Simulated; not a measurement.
The scandium ion Sc4+, 17 electrons, occupied as [Ne] 3s2 3p5.

Calculated with a radial shooting solver on a logarithmic mesh with Libxc functionals: scalar-relativistic Kohn-Sham, LDA (Slater exchange, Perdew-Zunger correlation), spin-polarised, spherical densities, finite nucleus; open shells are filled with parallel spins first; Fermi nuclear charge, rms radius 3.5459 fm.

Energy parts (hartree):
part                       energy
total                  -757.95376
kinetic                 763.39454
electron-nucleus      -1768.76517
Hartree                 282.97279
exchange-correlation    -35.55593

Orbitals (lengths in bohr, moments of r in powers of bohr):
1s up: occ. 1; eigenvalue (hartree) -163.2529; <r^4> 0.0001336; <r^2> 0.007206
1s down: occ. 1; eigenvalue (hartree) -163.2382; <r^4> 0.0001336; <r^2> 0.007205
2s up: occ. 1; eigenvalue (hartree) -19.45863; <r^4> 0.03474; <r^2> 0.1403
2s down: occ. 1; eigenvalue (hartree) -19.44418; <r^4> 0.03465; <r^2> 0.1402
2p up: occ. 3; eigenvalue (hartree) -16.34362; <r^4> 0.02835; <r^2> 0.1171
2p down: occ. 3; eigenvalue (hartree) -16.32569; <r^4> 0.02828; <r^2> 0.1170
3s up: occ. 1; eigenvalue (hartree) -3.89742; <r^4> 2.330; <r^2> 1.221
3s down: occ. 1; eigenvalue (hartree) -3.84637; <r^4> 2.362; <r^2> 1.227
3p up: occ. 3; eigenvalue (hartree) -3.08798; <r^4> 3.102; <r^2> 1.374
3p down: occ. 2; eigenvalue (hartree) -3.03895; <r^4> 3.169; <r^2> 1.387
3d up: occ. 0; eigenvalue (hartree) -1.86637; <r^4> 5.873; <r^2> 1.754
3d down: occ. 0; eigenvalue (hartree) -1.82382; <r^4> 6.171; <r^2> 1.792
4s up: occ. 0; eigenvalue (hartree) -1.31322; <r^4> 65.72; <r^2> 6.765
4s down: occ. 0; eigenvalue (hartree) -1.30164; <r^4> 67.48; <r^2> 6.856

The highest occupied level is 3p down at -82.694 eV. The spin density at the nucleus is -0.1002 e/bohr^3 (1s -0.3010, 2s -0.0156, 3s 0.2163). The density falls to 0.001 e/bohr^3 at r = 2.59 bohr. Summed over all electrons, <r^2> = 10.34 bohr^2, which gives a Langevin (diamagnetic) susceptibility term of -8.19 x 10^-6 cm^3/mol. The electron density at the nucleus is 7252 e/bohr^3 (large components only). Spin moment in Bohr magnetons: 1.

Timing: the run behind this took 0.1 s of wall time on one thread (processor not recorded).
